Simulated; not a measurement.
The numbers below are computed, except where a source is named.
All-electron atom: Mo33+ in [He] 2p5 3p2 (not the ground configuration). Code: a radial shooting solver on a logarithmic mesh with Libxc functionals. Model: scalar-relativistic Kohn-Sham, revPBE, spin-polarised, spherical densities, finite nucleus; open shells are filled with parallel spins first (spin-orbit coupling, left out, can overturn this in heavy ions); Fermi nuclear charge, rms radius 4.4091 fm.

Unscreened Slater integrals over Kohn-Sham orbitals (eV). They are taken over the spin-up orbitals.

integral    value
F0(3p,3p)  72.653
F2(3p,3p)  36.498
F0(3p,2p)  95.690
F2(3p,2p)  25.112
G0(3p,2p)  9.9183
G2(3p,2p)  11.055
F0(3p,1s)  110.74
G1(3p,1s)  12.226
F0(2p,2p)  193.94
F2(2p,2p)  92.624
F0(2p,1s)  262.66
G1(2p,1s)  50.163
F0(1s,1s)  730.53

Derived for the open shells (J is the average intra-shell exchange parameter used in DFT+U). 2p: J = F2/5 = 18.52 eV. 3p: J = F2/5 = 7.300 eV.

The run behind this took 0.09 s of wall time on one thread (processor not recorded).
